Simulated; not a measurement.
The numbers below are computed, except where a source is named.
All-electron atom: Ce4+ in [Xe].

Level of theory: scalar-relativistic Kohn-Sham, RPBE, spin-polarised, spherical densities, point nucleus (a radial shooting solver on a logarithmic mesh with Libxc functionals).

Energy parts (hartree):
part                       energy
total                  -8858.1185
kinetic                 9389.7171
electron-nucleus      -21370.5002
Hartree                 3330.8219
exchange-correlation    -208.1573

Orbitals (lengths in bohr, moments of r in powers of bohr; r(90%) holds 90 % of the orbital's charge):
orbital	occ.	eigenvalue (hartree)	<1/r>	r(90%)
1s	2	-1481.619	63.36	0.0443
2s	2	-238.6153	14.60	0.163
2p	6	-213.8410	13.83	0.150
3s	2	-52.71526	5.301	0.409
3p	6	-44.83891	5.018	0.414
3d	10	-33.66126	4.759	0.396
4s	2	-11.96706	2.218	0.911
4p	6	-9.38615	2.049	0.975
4d	10	-5.66889	1.795	1.10
4f	0	-1.73162	1.312	1.61
5s	2	-2.89712	0.9085	2.08
5p	6	-2.20636	0.7975	2.35
5d	0	-1.30159	0.6070	3.12
6s	0	-1.08587	0.4177	4.32
6p	0	-0.88489	0.3701	4.89

The highest occupied level is 5p at -60.038 eV. The density falls to 0.001 e/bohr^3 at r = 3.31 bohr. For comparison, the ionisation energy in NIST's Atomic Spectra Database is 65.6 eV (semi-empirical). In exact Kohn-Sham theory the highest level is minus the ionisation energy, but local and semilocal functionals leave it too shallow, through self-interaction and a potential that decays too fast; potentials with the right tail come closer. Summed over all electrons, <r^2> = 34.73 bohr^2, which gives a Langevin (diamagnetic) susceptibility term of -27.5 x 10^-6 cm^3/mol.

Run time: the calculation behind this took 0.34 s of wall time on one thread (processor not recorded).
